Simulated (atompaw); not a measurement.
## PBE PAW (atompaw) dataset for tin, scalar-relativistic all-electron reference.

| Quantity | Value |
| --- | --- |
| Element | Sn (Z = 50) |
| Generator | atompaw 4.2.0.5 |
| Type | PAW |
| Functional | PBE |
| Relativity | scalar-relativistic |
| Frozen core | [Kr] 4d10 |
| Valence charge | 4 |
| Reference configuration | 5s2 5p2 |
| Partial waves | 5s (bound): rc 2.55 bohr; 5s channel at 0.25 Ry: rc 2.10 bohr; 5p (bound): rc 2.55 bohr; 5p channel at 1.6 Ry: rc 2.50 bohr; 5d channel at 0.4 Ry: rc 2.55 bohr |
| Local potential | vpsmatchnc scheme with l = 3 at 0 Ry, radius 2.30 bohr |
| Core correction | smooth core density matched at 2.25 bohr |
| Augmentation charge | sinc compensation charge, radius 2.45 bohr; PAW radius 2.55 bohr; waves and projectors: custom rrkj vanderbiltortho |

All-electron outer shells of the reference configuration (PBE, scalar-relativistic, ld1.x):

```tsv
shell	level (eV)	outermost node (bohr)	outermost maximum (bohr)
4p	-89.70	0.41	0.79
4d	-25.84	0.39	0.88
5s	-10.55	0.98	2.01
5p	-3.69	1.09	2.55
```

Does this generation succeed?

No. atompaw 4.2.0.5 stopped with "atompaw: The overlap operator has at least one negative eigenvalue!": the overlap operator built from these waves and projectors is not positive definite.

Timing: the atompaw run behind this lasted 4.5 s of wall time on one thread (processor not recorded).
